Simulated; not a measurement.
Species: U2+. Configuration: [Rn] 5f2 7p2 (not the ground configuration). Calculated with a radial shooting solver on a logarithmic mesh with Libxc functionals: non-relativistic Kohn-Sham, PW91, spin-unpolarised, spherical densities, point nucleus; relativity is left out, which matters for an element this heavy.

Normalised radial functions P(r) = r R(r), r in bohr:

r	6p	5f
0.002312	0.0040	0.0000
0.003736	0.0098	0.0000
0.006037	0.0229	0.0000
0.009757	0.0500	0.0001
0.01577	0.0972	0.0006
0.02548	0.1527	0.0033
0.04118	0.1522	0.0161
0.06655	-0.0062	0.0658
0.1067	-0.2210	0.2024
0.1724	-0.0477	0.4250
0.2787	0.3263	0.4528
0.4503	-0.1405	-0.0805
0.7278	-0.4172	-0.8148
1.176	0.5380	-0.9241
1.901	0.8406	-0.4901
3.072	0.2720	-0.1177
4.964	0.0206	-0.0100
8.022	0.0002	-0.0001
12.96	0.0000	0.0000

6p: eigenvalue -42.584 eV, 4 radial nodes at r = 0.0657, 0.181, 0.412, 0.926 bohr, <r> = 1.81 bohr, 90 % of the charge inside 2.57 bohr. 5f: eigenvalue -32.722 eV, 1 radial node at r = 0.428 bohr, <r> = 1.23 bohr, 90 % of the charge inside 1.91 bohr.

Cost: the calculation behind this took 0.16 s of wall time on one thread (processor not recorded).
